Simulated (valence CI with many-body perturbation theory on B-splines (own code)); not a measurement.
## E1 transitions of Mt LXXVI

Method: configuration interaction combined with many-body perturbation theory (CI+MBPT): six valence electrons over a frozen Dirac-Fock core [Ar] 3d10, radial functions for each j: 9 s, 9 p, 8 d, 6 f, 3 g, 1 h, with the one-electron correlation potential Σ1, the two-electron term Σ2, the three-electron term Σ3, Breit, model QED; selected CI, second order for the rest, scaled by the run's own slope (own B-spline code, finite nucleus).

No measured spectrum was set against this ion. As an estimate, large intervals hold to a few tenths of a per cent, small ones and those within an open d or f shell to about a per cent. Among the levels kept, up to 890 cm⁻¹ of a level comes from second order outside the variational space, and about a tenth of that is noise between levels of different J, which matters for small intervals.

Lines 1 to 50 of 171 in falling wavelength, among levels below 9029.2 × 10³ cm⁻¹, chosen from the strongest by gf and those to the six lowest levels. Wavelengths and rates use the calculated energies. Electric multipoles are in the length gauge with retardation, E1 and E2 with the static RPA response of the core. Weak lines are less certain than strong ones. Lines between different terms over intervals too small for the method are left out, as are lines whose strength nearly cancels. The highest levels of a list are the least certain.

Levels are named by their leading jj configuration (3d3/2^4 stands for four electrons in 3d with j = 3/2), which in mixed levels can hold well under half, so a name can repeat and another be missing. Letters in brackets count levels of one name in rising energy.

```tsv
λ vac (nm)	Upper	Lower	A (s⁻¹)	log gf	Branch %
6.119	(4s 4p1/2^2 4p3/2^3) J=2	(4s^2 4p1/2 4p3/2^3) J=2	3.48e+10	-1.01	0.3
5.893	(4s 4p1/2^2 4p3/2^3) J=2	(4s^2 4p1/2 4p3/2^3) J=1	4.66e+10	-0.92	0.4
5.542	(4s 4p1/2^2 4p3/2^3) J=1	(4s^2 4p1/2 4p3/2^3) J=2	1.10e+11	-0.82	0.6
5.355	(4s 4p1/2^2 4p3/2^3) J=1	(4s^2 4p1/2 4p3/2^3) J=1	2.34e+10	-1.52	0.1
5.172	(4s 4p1/2^2 4p3/2^3) J=2	(4s^2 4p1/2^2 4p3/2 4f5/2) J=1	1.19e+09	-2.62	0.0
5.093	(4s 4p1/2^2 4p3/2^3) J=2	(4s^2 4p1/2^2 4p3/2 4f5/2) J=2	1.67e+09	-2.49	0.0
5.077	(4s^2 4p1/2^2 4d3/2 4f5/2) J=3	(4s^2 4p1/2^2 4p3/2 4f7/2) J=4	1.40e+09	-2.42	0.1
4.701	(4s^2 4p1/2^2 4d3/2 4f5/2) J=4	(4s^2 4p1/2^2 4p3/2 4f5/2) J=4	1.46e+10	-1.36	14.3
4.687	(4s 4p1/2^2 4p3/2^3) J=1	(4s^2 4p1/2^2 4p3/2 4f5/2) J=2	5.53e+09	-2.26	0.0
4.586	(4s^2 4p1/2 4p3/2^2 4d3/2) J=2 [a]	(4s^2 4p1/2 4p3/2^3) J=2	1.53e+10	-1.62	28.1
4.577	(4s^2 4p1/2 4p3/2^2 4d3/2) J=1	(4s^2 4p1/2 4p3/2^3) J=2	5.10e+10	-1.32	2.2
4.555	(4s^2 4p1/2^2 4d3/2 4d5/2) J=3	(4s^2 4p1/2^2 4p3/2 4d5/2) J=3	9.52e+09	-1.68	0.8
4.550	(4s^2 4p1/2^2 4d3/2 4d5/2) J=2	(4s^2 4p1/2^2 4p3/2 4d5/2) J=1	1.56e+10	-1.62	1.0
4.507	(4s^2 4p1/2^2 4d3/2 4d5/2) J=4	(4s^2 4p1/2^2 4p3/2 4d5/2) J=3	6.09e+09	-1.78	1.3
4.468	(4s^2 4p1/2 4p3/2^2 4d3/2) J=3 [a]	(4s^2 4p1/2 4p3/2^3) J=2	2.37e+10	-1.30	3.4
4.464	(4s^2 4p1/2^2 4d3/2 4d5/2) J=1	(4s^2 4p1/2^2 4p3/2 4d5/2) J=1	1.61e+10	-1.84	0.8
4.461	(4s^2 4p1/2^2 4d3/2 4f5/2) J=2	(4s^2 4p1/2^2 4p3/2 4f5/2) J=1	3.03e+10	-1.35	2.5
4.458	(4s^2 4p1/2 4p3/2^2 4d3/2) J=2 [a]	(4s^2 4p1/2 4p3/2^3) J=1	6.65e+09	-2.00	12.2
4.458	(4s^2 4p1/2^2 4p3/2 4d3/2) J=1	(4s^2 4p1/2^2 4p3/2^2) J=0	3.47e+10	-1.51	29.6
4.449	(4s^2 4p1/2 4p3/2^2 4d3/2) J=1	(4s^2 4p1/2 4p3/2^3) J=1	1.24e+10	-1.96	0.5
4.449	(4s^2 4p1/2^2 4d3/2 4f7/2) J=3	(4s^2 4p1/2^2 4p3/2 4f7/2) J=2	4.42e+10	-1.04	5.5
4.437	(4s^2 4p1/2^2 4d3/2 4f5/2) J=4	(4s^2 4p1/2^2 4p3/2 4f5/2) J=3	1.32e+10	-1.45	13.0
4.435	(4s^2 4p1/2^2 4d3/2 4d5/2) J=2	(4s^2 4p1/2^2 4p3/2 4d5/2) J=3	2.67e+10	-1.40	1.7
4.432	(4s^2 4p1/2 4p3/2^2 4d3/2) J=0	(4s^2 4p1/2 4p3/2^3) J=1	1.01e+11	-1.53	93.7
4.396	(4s^2 4p1/2^2 4d3/2 4f5/2) J=3	(4s^2 4p1/2^2 4p3/2 4f5/2) J=4	2.33e+10	-1.33	0.9
4.352	(4s^2 4p1/2^2 4d3/2 4f7/2) J=4	(4s^2 4p1/2^2 4p3/2 4f7/2) J=4	1.97e+10	-1.30	2.8
4.351	(4s^2 4p1/2^2 4d3/2^2) J=2	(4s^2 4p1/2^2 4p3/2 4d3/2) J=3	3.90e+10	-1.26	28.0
4.347	(4s^2 4p1/2^2 4d3/2^2) J=2	(4s^2 4p1/2^2 4p3/2 4d3/2) J=1	4.64e+10	-1.18	33.3
4.345	(4s^2 4p1/2^2 4d3/2 4f7/2) J=2	(4s^2 4p1/2^2 4p3/2 4f7/2) J=2	2.55e+10	-1.44	3.1
4.340	(4s^2 4p1/2^2 4d3/2 4f5/2) J=2	(4s^2 4p1/2^2 4p3/2 4f5/2) J=3	2.69e+10	-1.42	2.2
4.327	(4s^2 4p1/2^2 4p3/2 4d3/2) J=2	(4s^2 4p1/2^2 4p3/2^2) J=2	5.01e+10	-1.15	100.0
4.324	(4s^2 4p1/2^2 4d3/2 4f7/2) J=4	(4s^2 4p1/2^2 4p3/2 4f7/2) J=3	4.10e+10	-0.99	5.8
4.317	(4s^2 4p1/2^2 4d3/2 4f7/2) J=4	(4s^2 4p1/2^2 4p3/2 4f7/2) J=5	2.61e+10	-1.18	3.7
4.291	(4s^2 4p1/2^2 4d3/2 4d5/2) J=3	(4s^2 4p1/2^2 4p3/2 4d5/2) J=2	3.20e+10	-1.21	2.7
4.270	(4s^2 4p1/2^2 4d3/2 4f7/2) J=3	(4s^2 4p1/2^2 4p3/2 4f7/2) J=4	3.53e+10	-1.17	4.4
4.242	(4s^2 4p1/2^2 4d3/2^2) J=2	(4s^2 4p1/2^2 4p3/2 4d3/2) J=2	5.38e+10	-1.14	38.6
4.233	(4s^2 4p1/2 4p3/2^2 4d3/2) J=2 [b]	(4s^2 4p1/2 4p3/2^3) J=2	1.87e+10	-1.60	1.2
4.225	(4s^2 4p1/2^2 4d3/2 4f7/2) J=5	(4s^2 4p1/2^2 4p3/2 4f7/2) J=4	3.72e+10	-0.96	5.9
4.223	(4s^2 4p1/2^2 4p3/2 4d3/2) J=1	(4s^2 4p1/2^2 4p3/2^2) J=2	8.24e+10	-1.18	70.4
4.221	(4s^2 4p1/2^2 4d3/2 4f5/2) J=3	(4s^2 4p1/2^2 4p3/2 4f5/2) J=2	4.05e+10	-1.12	1.6
4.220	(4s^2 4p1/2^2 4p3/2 4d3/2) J=3	(4s^2 4p1/2^2 4p3/2^2) J=2	1.66e+10	-1.51	100.0
4.193	(4s^2 4p1/2^2 4d3/2 4f7/2) J=5	(4s^2 4p1/2^2 4p3/2 4f7/2) J=5	6.13e+10	-0.75	9.6
4.185	(4s^2 4p1/2^2 4d3/2 4d5/2) J=2	(4s^2 4p1/2^2 4p3/2 4d5/2) J=2	1.88e+09	-2.61	0.1
4.180	(4s^2 4p1/2^2 4p3/2 4f5/2) J=2	(4s^2 4p1/2^2 4p3/2 4d5/2) J=1	7.73e+09	-1.99	0.4
4.165	(4s^2 4p1/2^2 4d3/2 4d5/2) J=3	(4s^2 4p1/2^2 4p3/2 4d5/2) J=4	2.98e+10	-1.27	2.5
4.163	(4s^2 4p1/2^2 4d3/2 4f5/2) J=3	(4s^2 4p1/2^2 4p3/2 4f5/2) J=3	2.86e+10	-1.28	1.1
4.150	(4s^2 4p1/2^2 4d3/2 4f7/2) J=2	(4s^2 4p1/2^2 4p3/2 4f7/2) J=3	4.65e+10	-1.22	5.7
4.138	(4s^2 4p1/2^2 4p3/2 4f5/2) J=3	(4s^2 4p1/2^2 4p3/2 4d5/2) J=3	2.28e+10	-1.39	1.0
4.128	(4s^2 4p1/2^2 4p3/2 4f5/2) J=1	(4s^2 4p1/2^2 4p3/2 4d5/2) J=1	1.35e+10	-1.99	0.9
4.126	(4s^2 4p1/2^2 4d3/2 4f5/2) J=2	(4s^2 4p1/2^2 4d3/2 4d5/2) J=1	5.28e+09	-2.17	0.4
```

Problem. How does gf follow from A for the line at 4.468 nm?

Solution. gf = 1.4992 × (2J+1)_upper × A / σ², with σ = 2237989 cm⁻¹ and 2J+1 = 7: gf = 0.0496.

Run time: the run behind this took 12 min of wall time on one thread of Intel Xeon at 2.3 GHz. The host was shared with other jobs, which can slow a run.
